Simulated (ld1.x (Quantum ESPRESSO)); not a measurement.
# Configuration tests for technetium (PAW)

Tc, PAW, made with ld1.x (Quantum ESPRESSO) 7.5 (LDA (PZ), scalar-relativistic). Core [Kr], reference 4d5 5s1.5 5p0 (charge +0.5). Waves: 5s (bound): rcut 2.10, rcutus 2.55 bohr; 5s channel at 2.7 Ry: rcut 2.10, rcutus 2.55 bohr; 5p (bound, empty): rcut 2.75, rcutus 3.60 bohr; 5p channel at 0.05 Ry: rcut 2.75, rcutus 3.60 bohr; 4d (bound): rcut 1.30, rcutus 1.50 bohr; 4d channel at 3.25 Ry: rcut 1.30, rcutus 1.50 bohr. Local part: all-electron potential smoothed inside 3.50 bohr (lloc = -1). Core correction: Bessel-smoothed model core, default radius (core density twice the valence density). Augmentation charge: PSQ, inside the norm-conserving radii.

Energies are relative to the spin-unpolarised reference configuration 4d5 5s1.5 5p0; without spin polarisation the order of configurations can differ from experiment. Not all tests gave a result: test run stopped at test 8 of 9 (negative rho).

| valence configuration | charge | ΔE all-electron (eV) | error AE − PS (meV) |
| --- | --- | --- | --- |
| 4d5 5s2 5p0 | 0 | -3.407 | +0.3 |
| 4d5 5s1 5p0 | +1 | 5.024 | -1.2 |
| 4d5 5s0 5p0 | +2 | 20.227 | -10 |
| 4d6 5s1 5p0 | 0 | -4.273 | -38 |
| 4d4 5s2 5p1 | 0 | 3.195 | -60 |
| 4d4 5s0 5p0 | +3 | 49.154 | -201 |
| 4d6 5s0 5p0 | +1 | 3.141 | -51 |

Levels in the configuration 4d5 5s1 5p0:

```csv
level,all-electron (eV),pseudo (eV)
4d,-14.307,-14.310
5s,-11.727,-11.729
```

Timing: the run behind this needed 1.6 s of wall time on one thread (processor not recorded).
